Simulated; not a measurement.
(1) Predict a relaxed structure of cis-Pt(CN)2(PF3)2 (P₂PtC₂N₂F₆), charge 0, singlet, at PBE-D4/def2-SVP.

Results:

(1) 
```xyz
13

Pt   -0.255   -0.446    0.176
C     0.243   -2.005    1.322
N     0.584   -2.902    2.002
C    -2.082   -1.221   -0.050
N    -3.171   -1.636   -0.212
P    -1.023    1.233   -1.150
F    -1.538    0.823   -2.592
F    -0.043    2.430   -1.531
F    -2.272    2.050   -0.615
P     1.872    0.257    0.563
F     2.286    0.483    2.076
F     2.359    1.636   -0.070
F     3.040   -0.701    0.081
```
Point group C2v (tolerance 0.1 Å). The metal has 4 neighbours: C 2.00 Å, C 2.00 Å, P 2.27 Å, P 2.27 Å. This is one stationary point.

In the def2 sets Pt takes a core potential; there is no spin–orbit coupling.

Time and hardware: the PBE-D4/def2-SVP relaxation behind this (13 atoms in its input) took 1.7 min (wall time) on 6 threads of Intel Xeon at 2.5 GHz. The host was shared, and the program was a development build.
